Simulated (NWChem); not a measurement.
|  | SMILES | formula | geometry optimised at |
|---|---|---|---|
| A | C1O[Si@@H]([SiH3])N=1 | CH5NOSi2 | B3LYP/6-31G* (spherical d) |
| B | [NH2][Ta]([NH2])(=[O])[F] | TaN2H4OF | PBE0/def2-SVP |
| C | OB(P)P | BP2H5O | PBE-D3(BJ)/def2-SVP |
| D | FC(Cl)(Cl)Br | CBrCl2F | PBE0/def2-SVP |

Problem. Rank by dipole moment, lowest first, as NWChem gives it at PBE0/def2-SVP; def2 core potentials past Kr. Flexible species stand in one conformer each, which need not be the lowest.

Solution. D (0.34 D), A (1.48 D), C (1.74 D), B (4.42 D)
